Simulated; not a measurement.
Results at the PBE0-D4/def2-TZVP geometry: HOMO energy (ωB97M-V/def2-TZVPP) -9.74 eV; HOMO energy (PBE0/def2-TZVPP) -7.51 eV; LUMO energy (ωB97M-V/def2-TZVPP) 0.51 eV.

Each molecule was computed in one conformer, which needn't be the lowest.

Which molecule gave them?
A. `C[O][Ge][OH]`
B. `[NH2][Ge][SH]`
C. `[CH3][Ge][O][SiH3]`
D. `C[N](C)[GeH]`

A. The others give `C[N](C)[GeH]`: -8.60, -6.42, 0.33; `[CH3][Ge][O][SiH3]`: -8.70, -6.55, -0.17; `[NH2][Ge][SH]`: -9.00, -6.94, 0.44.

Wall times of runs on species here: PBE0-D4/def2-TZVP vibrational analysis (3 runs), 29 s to 7.9 min each. They ran on 2 to 4 threads of AMD EPYC 9R45 or Arm Neoverse V2 (where recorded). Some shared hosts; development build.
